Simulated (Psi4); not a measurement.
Intended: C4H9, doublet, at a GFN2-xTB geometry, SVWN/6-31G* (Psi4).

Psi4 was given this input:
```
memory 20 MB

molecule mol {
0 2
C     0.003439    0.027079    0.361454
H     0.015932   -0.103994    1.460740
C     0.004758    1.469200    0.052254
H    -0.916486    2.009553   -0.040817
H     0.927240    2.010720   -0.021015
C     1.258108   -0.663273   -0.184308
H     1.281254   -0.593485   -1.269536
H     2.155230   -0.192930    0.210943
H     1.267336   -1.714521    0.094906
C    -1.265273   -0.656331   -0.157797
H    -1.312066   -0.584133   -1.242124
H    -1.273172   -1.708168    0.119181
H    -2.151458   -0.183086    0.258102
}

set {
  basis 6-31g*
  reference uks
}

energy('svwn')
print_variables()
```

It wrote (shortened):

```
Traceback (most recent call last):
  File "psi4", line 357, in <module>
  File "site-packages/psi4/driver/inputparser.py", line 702, in process_input
  File "__init__.py", line 208, in sub
  File "site-packages/psi4/driver/inputparser.py", line 258, in process_memory_command
  File "site-packages/psi4/driver/p4util/util.py", line 215, in set_memory
psi4.driver.p4util.exceptions.ValidationError: set_memory(): Requested 19.1 MiB (20.0 MB); minimum 250 MiB (263 MB). Please, sir, I want some more.
```

Q: Diagnose this run.

A: The memory is far too small. The program stops before any SCF cycle: `psi4.driver.p4util.exceptions.ValidationError: set_memory(): Requested 19.1 MiB (20.0 MB); minimum 250 MiB (263 MB). Please, sir, I want some more.`. Mend: memory 2 GB.
```diff
-memory 20 MB
+memory 2 GB
```
The mended run converges to -156.88260 Eh.
